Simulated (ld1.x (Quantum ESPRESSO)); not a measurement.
Scattering properties, PAW potential for Ru

```json
{"Element": "ruthenium (Ru)", "Generator": "ld1.x (Quantum ESPRESSO) 7.5", "Type": "PAW", "Functional": "PBE", "Relativity": "fully relativistic", "Frozen core": "[Ar] 3d10", "Valence charge": "16", "Reference configuration": "4s2 4p6 4d7 5s0.5 5p0 (charge +0.5)", "Partial waves": "4s (bound): rcut 1.50, rcutus 1.70 bohr; 5s (bound): rcut 1.50, rcutus 1.70 bohr; 4p (bound): rcut 1.55, rcutus 2.15 bohr; 5p (bound, empty): rcut 1.55, rcutus 2.15 bohr; 4d (bound): rcut 2.10, rcutus 2.55 bohr; 4d channel at 1.97 Ry: rcut 2.10, rcutus 2.55 bohr", "Local potential": "all-electron potential smoothed inside 1.35 bohr (lloc = -1)", "Core correction": "Bessel-smoothed model core inside 0.85 bohr", "Augmentation charge": "BESSEL, radius 1.70 bohr"}
```

Open shells are filled in proportion to 2j + 1 (rel_dist='average').

The phase is arctan(r·u′/u) with u = r·R(r), unwrapped; energies in Ry, scanned from -8 to 5 Ry. A pole is an energy at which the radial function vanishes at the test radius. The pseudo phase is shifted by a multiple of π to meet the all-electron one at the reference energy, and phase errors are pseudo minus all-electron; the curves can meet again beyond the range given. Levels narrower than the energy grid can be missing from the lists of poles.

**Question.** For each channel, where are the poles, and over which energies does the pseudopotential scatter like the atom?

**Answer.**

```json
{"channel": "s", "radius (bohr)": "2.74", "reference energy (Ry)": "-0.53", "poles, all-electron": "-5.84, 1.58", "poles, pseudo": "-5.84, 1.58", "unbroken range about the reference energy with phases within 0.05 rad": "the whole range", "phase error 1 Ry above the reference energy (rad)": "+0.000"}
{"channel": "p1/2", "radius (bohr)": "2.74", "reference energy (Ry)": "-0.26", "poles, all-electron": "-3.81, 2.62", "poles, pseudo": "-3.80, -3.49, 2.15", "unbroken range about the reference energy with phases within 0.05 rad": "-3.3 to 2.1", "phase error 1 Ry above the reference energy (rad)": "-0.040"}
{"channel": "p3/2", "radius (bohr)": "2.74", "reference energy (Ry)": "-0.24", "poles, all-electron": "-3.55, 2.79", "poles, pseudo": "-3.71, -3.56, 2.28", "unbroken range about the reference energy with phases within 0.05 rad": "-3.6 to 2.1", "phase error 1 Ry above the reference energy (rad)": "-0.043"}
{"channel": "d3/2", "radius (bohr)": "2.74", "reference energy (Ry)": "-0.66", "poles, all-electron": "-0.37, 4.86", "poles, pseudo": "-0.37, 4.65", "unbroken range about the reference energy with phases within 0.05 rad": "the whole range", "phase error 1 Ry above the reference energy (rad)": "-0.002"}
{"channel": "d5/2", "radius (bohr)": "2.74", "reference energy (Ry)": "-0.63", "poles, all-electron": "-0.34, 4.90", "poles, pseudo": "-0.34, 4.68", "unbroken range about the reference energy with phases within 0.05 rad": "the whole range", "phase error 1 Ry above the reference energy (rad)": "-0.002"}
```

The ghost test of this file was not conclusive.

Phases in the p3/2 channel:

```csv
E (Ry),all-electron,pseudo
-8.00,1.435,4.577
-7.76,1.432,4.575
-7.52,1.430,4.572
-7.28,1.427,4.570
-7.04,1.424,4.567
-6.80,1.421,4.564
-6.56,1.418,4.561
-6.32,1.414,4.558
-6.08,1.411,4.554
-5.84,1.406,4.551
-5.60,1.402,4.546
-5.36,1.397,4.542
-5.12,1.391,4.537
-4.88,1.385,4.532
-4.64,1.377,4.527
-4.40,1.367,4.520
-4.16,1.352,4.514
-3.92,1.321,4.515
-3.68,1.081,0.273
-3.44,-1.702,-1.726
-3.20,-1.756,-1.774
-2.96,-1.779,-1.793
-2.72,-1.797,-1.808
-2.48,-1.814,-1.824
-2.24,-1.833,-1.841
-2.00,-1.853,-1.861
-1.76,-1.878,-1.885
-1.52,-1.907,-1.913
-1.28,-1.945,-1.950
-1.04,-1.994,-1.999
-0.80,-2.062,-2.066
-0.56,-2.163,-2.164
-0.32,-2.321,-2.321
-0.08,-2.591,-2.592
0.16,-3.043,-3.056
0.40,-3.596,-3.631
0.64,-4.006,-4.048
0.88,-4.246,-4.288
1.12,-4.390,-4.431
1.36,-4.483,-4.524
1.60,-4.548,-4.590
1.84,-4.596,-4.641
2.08,-4.633,-4.682
2.32,-4.664,-4.718
2.56,-4.691,-4.750
2.80,-4.713,-4.782
3.04,-4.734,-4.813
3.28,-4.754,-4.848
3.52,-4.773,-4.887
3.76,-4.793,-4.935
4.00,-4.812,-4.998
4.24,-4.834,-5.088
4.48,-4.857,-5.229
4.72,-4.884,-5.480
4.96,-4.916,-5.953
```

Timing: the calculation behind this took 1.3 s of wall time on one thread (processor not recorded).
